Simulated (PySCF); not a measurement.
(F3Sn)2CH2, CH₂F₆Sn₂.
Cartesian coordinates in Å at the PBE0-D3(BJ)/def2-SVP level; atoms count from 1:
```
atom  x, y, z in Å
Sn1   -0.711    1.022   -0.934
F2    -2.325    1.342    0.044
F3    -1.375    1.007   -2.741
F4     0.544    2.463   -1.030
C5     0.124   -0.945   -0.628
Sn6    0.796   -0.784    1.361
F7    -0.066   -1.667    2.818
F8     0.164    1.084    1.396
F9     2.652   -0.766    1.809
H10    0.951   -1.129   -1.328
H11   -0.655   -1.714   -0.738
```

Computed, not measured: PySCF, PBE0-D3(BJ)/def2-SVP geometry optimisation, gas phase, def2 core potentials past Kr.

Problem. Which atoms are bound to Sn1, and at what distances?

Solution. 4 atoms: F4 1.913 Å, F2 1.913 Å, F3 1.925 Å, C5 2.159 Å. The nearest atom not counted as bound is F8, at 2.49 Å.

Problem. List the angles at Sn1.

Solution. 
| angle | degrees | distance of the outer atoms (Å) |
| --- | --- | --- |
| F2–Sn1–F4 | 116.9 | 3.26 |
| F4–Sn1–C5 | 116.1 | 3.46 |
| F2–Sn1–C5 | 113.9 | 3.42 |
| F3–Sn1–C5 | 105.0 | 3.24 |
| F2–Sn1–F3 | 101.0 | 2.96 |
| F3–Sn1–F4 | 100.7 | 2.95 |

Problem. What is the shape at Sn1?

Solution. Distorted tetrahedral: angles from 100.7° to 116.9°; τ4 = (360° − α − β)/141° = 0.90 with α and β the two widest (0 for a square, 1 for a tetrahedron). The Sn–F distances aren't all alike: 1.913 to 1.925 Å.

Problem. What are the other bond lengths?

Solution. C5–Sn6 2.106 Å; Sn6–F8 1.972 Å. (A selection.)

Problem. Give some angles away from the centre.

Solution. Sn1–C5–Sn6 100.8°, C5–Sn6–F7 122.8°, C5–Sn6–F8 89.3°, C5–Sn6–F9 122.2°, F7–Sn6–F8 106.2°, F8–Sn6–F9 107.3°.

Problem. What are the rotational constants (commonest isotopes, rigid rotor)?

Solution. A = 1576, B = 359.8, C = 345.1 MHz: a near-prolate asymmetric top.

Point group: near Cs, missed by 0.09 Å at most; the miss may be what the optimiser left on a soft mode. Charge 0, singlet. Whether it is a minimum is left open (no frequencies).

On one thread, Arm Neoverse V2 (aarch64) (shared host), this took 9.2 min and 0.70 GiB of memory at its peak. These figures are those of the optimisation.
